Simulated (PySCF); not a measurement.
## Nuclear quadrupole coupling in GeH(vinyl)3

Species: GeH(vinyl)3, C6H10Ge.
Geometry (PBE0-D3(BJ)/def2-SVP, Å), atoms numbered from 1 in this order:
```
atom  x, y, z in Å
Ge1    0.0022   -0.0045    0.1040
H2     0.0280   -0.0084    1.6472
C3     1.8083   -0.2836   -0.5585
C4     2.8627   -0.4712    0.2393
H5     1.9669   -0.2900   -1.6450
H6     2.7703   -0.4758    1.3316
H7     3.8717   -0.6293   -0.1582
C8    -0.6719    1.7117   -0.5105
C9    -1.0097    2.7061    0.3153
H10   -0.7790    1.8697   -1.5916
H11   -0.9261    2.6067    1.4037
H12   -1.3872    3.6670   -0.0534
C13   -1.1573   -1.4367   -0.5144
C14   -1.8539   -2.2245    0.3095
H15   -1.2429   -1.6040   -1.5961
H16   -1.8082   -2.1071    1.3984
H17   -2.5027   -3.0266   -0.0612
```

Field gradients from the PBE0/pcSseg-1 (pcSseg-2 on Ge) density (PySCF, non-relativistic), principal values in atomic units, ordered |Vxx| ≤ |Vyy| ≤ |Vzz|:

```json
{"atom": "Ge1", "Vxx": "-0.0839", "Vyy": "-0.0930", "Vzz": "0.1769"}
```

Q: Find the asymmetry η = (Vxx − Vyy)/Vzz and the couplings χ = eQV/h (234.96 MHz × Q in barn × V in au), with Q(73Ge) = −0.196 b.

A: 
| atom | environment | nucleus | η | χzz (MHz) | χxx (MHz) | χyy (MHz) |
| --- | --- | --- | --- | --- | --- | --- |
| Ge1 | germanium bonded to 3 C and H | 73Ge | 0.05 | -8.15 | 3.86 | 4.28 |

Q: What is Vzz at Ge1 in SI units (1 au = 9.71736 × 10²¹ V/m²)?

A: 0.1769 au = 1.719 × 10²¹ V/m².

Q: What couplings would deuterons (Q(2H) = 0.00286 b) have in place of the hydrogens, at this geometry?

A: 
| atom | bonded to | bond length (Å) | Vzz (au) | η | χzz (kHz) |
| --- | --- | --- | --- | --- | --- |
| H2 | Ge1 | 1.543 | 0.1373 | 0.00 | 92 |
| H5 | C3 | 1.098 | 0.2990 | 0.04 | 201 |
| H6 | C4 | 1.096 | 0.2993 | 0.05 | 201 |
| H7 | C4 | 1.096 | 0.3013 | 0.04 | 202 |
| H10 | C8 | 1.098 | 0.2993 | 0.04 | 201 |
| H11 | C9 | 1.096 | 0.2995 | 0.05 | 201 |
| H12 | C9 | 1.096 | 0.3008 | 0.04 | 202 |
| H15 | C13 | 1.098 | 0.2990 | 0.04 | 201 |
| H16 | C14 | 1.096 | 0.2993 | 0.05 | 201 |
| H17 | C14 | 1.096 | 0.3009 | 0.04 | 202 |

Geometry: PBE0-D3(BJ)/def2-SVP, one conformer, isolated molecule. The calculation is non-relativistic, for germanium too. The basis is small and wasn't made for field gradients, so the couplings can be 20 % off.

The run behind these numbers computed NMR shieldings as well. The run took 2.2 min of wall time (with the writing of density and orbital grids) on one thread, Intel Xeon at 2.50 GHz (x86_64), shared host with 64 logical CPUs at a one-minute load of 60, and the process peaked at 1.1 GiB of memory.
